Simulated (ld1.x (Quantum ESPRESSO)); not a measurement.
**Pseudopotential generation for Ca (Z = 20): ultrasoft, PBEsol, scalar-relativistic.**

```
Element                 : Ca (Z = 20)
Generator               : ld1.x (Quantum ESPRESSO) 7.5
Type                    : ultrasoft
Functional              : PBEsol
Relativity              : scalar-relativistic
Frozen core             : [Ar]
Valence charge          : 2
Reference configuration : 3d0 4s2 4p0
Partial waves           : 4s (bound): rcut 1.90, rcutus 2.35 bohr; 4s channel at 0.9 Ry: rcut 1.90, rcutus 2.35 bohr; 4p (bound, empty): rcut 3.40, rcutus 4.45 bohr; 4p channel at 0.4 Ry: rcut 3.40, rcutus 4.45 bohr; 3d (bound, empty): rcut 1.25, rcutus 1.70 bohr; 3d channel at 4.45 Ry: rcut 1.25, rcutus 1.70 bohr
Local potential         : all-electron potential smoothed inside 2.25 bohr (lloc = -1)
Core correction         : none
Augmentation charge     : built from norm-conserving waves at rcut, not smoothed further
```

(1) Is a potential produced?

## Answers

(1) No. ld1.x (Quantum ESPRESSO) 7.5 stopped with "run_pseudo: Errors in PS-KS equation": the pseudo-atom solver did not find the valence states with the expected number of nodes, which is the usual sign of a ghost state. Before that it printed "Warning: n=1, l=0 expected 0 nodes, found 1".

The run behind this lasted 0.4 s of wall time on one thread (processor not recorded).
